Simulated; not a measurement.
Q: Hs3+, configuration [Rn] 5f14 6d4 7d1 (not the ground configuration). Method: Dirac Kohn-Sham, PBE, spin-unpolarised, spherical densities, point nucleus; open shells fill j = l - 1/2 first; computed with a radial shooting solver on a logarithmic mesh with Libxc functionals.

Spin-orbit splittings of the eigenvalues, e(l+1/2) - e(l-1/2), with zeta = 2 splitting/(2l+1) and mean radii in bohr:

| shell | occ. | splitting (eV) | zeta (eV) | <r> j=l-1/2 | <r> j=l+1/2 |
|---|---|---|---|---|---|
| 2p | 6 | 8867 | 5911 | 0.03382 | 0.04655 |
| 3p | 6 | 2127 | 1418 | 0.1055 | 0.1282 |
| 3d | 10 | 378.1 | 151.2 | 0.1095 | 0.1158 |
| 4p | 6 | 596.9 | 398.0 | 0.2403 | 0.2822 |
| 4d | 10 | 99.56 | 39.82 | 0.2742 | 0.2856 |
| 4f | 14 | 28.82 | 8.235 | 0.2655 | 0.2709 |
| 5p | 6 | 165.4 | 110.2 | 0.4978 | 0.5825 |
| 5d | 10 | ? | ? | 0.6226 | 0.6491 |
| 5f | 14 | 4.496 | 1.285 | 0.7918 | 0.8120 |
| 6p | 6 | 31.09 | 20.73 | 1.108 | 1.342 |
| 6d | 4 | 2.569 | 1.028 | 1.735 | 1.827 |
| 7d | 1 | 0.4501 | 0.1800 | 4.297 | 4.427 |

Estimate the 5d splitting.

A: 23.74 eV (zeta = 9.497 eV).

The calculation behind this needed 0.23 s of wall time on one thread (processor not recorded).
